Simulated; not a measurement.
Gas-phase electronic energies from the program, PBE0-D4/def2-TZVP geometries. CCSD(T)/CBS is the MP2 limit (def2-TZVPP, def2-QZVPP) plus CCSD(T) − MP2 in def2-TZVPP, frozen cores. Functionals use def2-TZVPP. B3LYP here is the variant with VWN-RPA as its local correlation; programs differ in this. Each species was taken in one conformer, which may not be the lowest.

`OCCC[SiH3]` + `OC(O)=S` → `OC(=S)OC[SiH3]` + ethanol  (substitution at a C–C bond)

```tsv
level	ΔE (kJ/mol)	difference from CCSD(T)/CBS
PBE-D4	51.8	-2.9
PBE0-D4	55.9	1.2
B3LYP-D4	46.9	-7.8
ωB97X-V	51.1	-3.6
ωB97M-V	54.5	-0.2
B2PLYP	46.9	-7.8
PBE	48.6	-6.1
r2SCAN	51.1	-3.6
PBE0	53.3	-1.4
B3LYP	41.8	-12.9
HF/def2-TZVPP	42.2	-12.5
SCS-MP2/def2-TZVPP	53.4	-1.3
CCSD(T)/def2-TZVPP	53.8	-0.9
HF/def2-QZVPP	41.7	-13.0
SCS-MP2/def2-QZVPP	53.8	-0.9
HF/CBS(def2)	41.6	-13.1
CCSD(T)/CBS	54.7	0
```

Largest T1 diagnostic among the species: 0.016.

From PBE to PBE0 (25 % exact exchange), in def2-TZVPP and without D4, ΔE moves by +4.7 kJ/mol. The D4 term adds +5.1 kJ/mol with B3LYP and +2.6 kJ/mol with PBE0; it sums over pairs of atoms, weighted by their polarisabilities, and B3LYP, whose exchange is more repulsive, gets the larger term.

CCSD(T)/CBS has its own doubt, a few kJ/mol and more with outer-core shells, so smaller differences from it don't rank the levels.

Wall times of runs on species here (6 to 15 atoms): PBE-D4/def2-TZVPP single point (4 runs), 1.1 to 3.3 s each on 2 to 4 threads, plus one NVIDIA H100 GPU for one of the runs; PBE0-D4/def2-TZVP vibrational analysis (2 runs), 34 to 63 s each on 2 threads. They ran on various AMD EPYC, Arm Neoverse and Intel Xeon processors (where recorded). Some hosts and some GPUs were shared, so the times are rough. The program was a development build.
